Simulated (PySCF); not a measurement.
Compound: C2H6Si2.
SMILES with atom numbers: `[SiH3:1][C:2]#[C:3][SiH3:4]` (hydrogens: H5, H6, H7 on Si1; H8, H9, H10 on Si4)

The same species was optimised twice, with GFN2-xTB and with PBE0-D3(BJ)/def2-SVP (PySCF), and the same property calculations (PySCF, gas phase) were run on both structures.

```json
{"coordinate": "Si1–H6 (Å)", "GFN2-xTB": "1.465", "PBE0-D3(BJ)/def2-SVP": "1.491", "change": "+0.026"}
{"coordinate": "Si1–H5 (Å)", "GFN2-xTB": "1.465", "PBE0-D3(BJ)/def2-SVP": "1.491", "change": "+0.026"}
{"coordinate": "Si1–H7 (Å)", "GFN2-xTB": "1.465", "PBE0-D3(BJ)/def2-SVP": "1.491", "change": "+0.026"}
{"coordinate": "Si4–H8 (Å)", "GFN2-xTB": "1.466", "PBE0-D3(BJ)/def2-SVP": "1.491", "change": "+0.025"}
{"coordinate": "Si4–H9 (Å)", "GFN2-xTB": "1.466", "PBE0-D3(BJ)/def2-SVP": "1.491", "change": "+0.025"}
{"coordinate": "Si4–H10 (Å)", "GFN2-xTB": "1.466", "PBE0-D3(BJ)/def2-SVP": "1.491", "change": "+0.025"}
{"coordinate": "C3–Si4 (Å)", "GFN2-xTB": "1.849", "PBE0-D3(BJ)/def2-SVP": "1.836", "change": "-0.013"}
{"coordinate": "Si1–C2 (Å)", "GFN2-xTB": "1.849", "PBE0-D3(BJ)/def2-SVP": "1.836", "change": "-0.013"}
{"coordinate": "C2≡C3 (Å)", "GFN2-xTB": "1.211", "PBE0-D3(BJ)/def2-SVP": "1.224", "change": "+0.013"}
{"coordinate": "C2–Si1–H7 (°)", "GFN2-xTB": "108.3", "PBE0-D3(BJ)/def2-SVP": "109.4", "change": "+1.1"}
{"coordinate": "C3–Si4–H10 (°)", "GFN2-xTB": "108.3", "PBE0-D3(BJ)/def2-SVP": "109.4", "change": "+1.1"}
{"coordinate": "H5–Si1–H7 (°)", "GFN2-xTB": "110.7", "PBE0-D3(BJ)/def2-SVP": "109.6", "change": "-1.1"}
{"coordinate": "H8–Si4–H9 (°)", "GFN2-xTB": "110.6", "PBE0-D3(BJ)/def2-SVP": "109.6", "change": "-1.0"}
{"coordinate": "C3–Si4–H9 (°)", "GFN2-xTB": "108.3", "PBE0-D3(BJ)/def2-SVP": "109.4", "change": "+1.1"}
{"coordinate": "C3–Si4–H8 (°)", "GFN2-xTB": "108.3", "PBE0-D3(BJ)/def2-SVP": "109.4", "change": "+1.1"}
{"coordinate": "H8–Si4–H10 (°)", "GFN2-xTB": "110.6", "PBE0-D3(BJ)/def2-SVP": "109.5", "change": "-1.1"}
{"coordinate": "C2–Si1–H5 (°)", "GFN2-xTB": "108.3", "PBE0-D3(BJ)/def2-SVP": "109.4", "change": "+1.1"}
```

Rotational constants: A = 43175, B = 1254, C = 1254 MHz (GFN2-xTB) against A = 42224, B = 1255, C = 1255 MHz (PBE0-D3(BJ)/def2-SVP). Point groups within 0.08 Å: D3d and D3.

On the GFN2-xTB structure: isotropic polarisability (au) 80.4 [B3LYP/def2-SVPD]; HOMO (eV) -7.88 [B3LYP/def2-SVPD]; LUMO (eV) -0.66 [B3LYP/def2-SVPD]; HOMO (eV) -8.11 [PBE0/pcSseg-1]; LUMO (eV) -0.44 [PBE0/pcSseg-1]; GIAO shielding of Si1/Si4 (mean) (ppm) 448.7 [PBE0/pcSseg-1]; GIAO shielding of C2/C3 (mean) (ppm) 72.5 [PBE0/pcSseg-1].

Problem. What do these properties become on the PBE0-D3(BJ)/def2-SVP structure?

Solution. 
```tsv
property	level	on GFN2-xTB	on PBE0-D3(BJ)/def2-SVP	change
isotropic polarisability (au)	B3LYP/def2-SVPD	80.4	82.7	+2.3
HOMO (eV)	B3LYP/def2-SVPD	-7.88	-7.93	-0.05
LUMO (eV)	B3LYP/def2-SVPD	-0.66	-0.88	-0.22
energy, GFN2-xTB geometry as zero (kcal/mol)	B3LYP/def2-SVPD	0.0	-1.0	-1.0
HOMO (eV)	PBE0/pcSseg-1	-8.11	-8.17	-0.06
LUMO (eV)	PBE0/pcSseg-1	-0.44	-0.68	-0.24
energy, GFN2-xTB geometry as zero (kcal/mol)	PBE0/pcSseg-1	0.0	-0.7	-0.7
GIAO shielding of Si1/Si4 (mean) (ppm)	PBE0/pcSseg-1	448.7	448.2	-0.5
GIAO shielding of C2/C3 (mean) (ppm)	PBE0/pcSseg-1	72.5	69.7	-2.8
```

The heavy atoms differ by 0.007 Å rms after alignment. Among all bonds Si1–H5, Si1–H6, Si1–H7, Si4–H8, Si4–H9 and Si4–H10 change most and about equally (+0.025 to +0.026 Å). Changes are differences of the printed values. Neither structure is proved a minimum here.

Wall-clock times with 10 atoms in the input: PBE0/pcSseg-1 NMR shielding (2 runs), 5.5 to 13 s each; PBE0-D3(BJ)/def2-SVP geometry optimisation, 18 s; TDDFT B3LYP/def2-SVPD (2 runs), 8.9 to 32 s each. They ran on one thread (processor not recorded). This isn't a like-for-like benchmark.
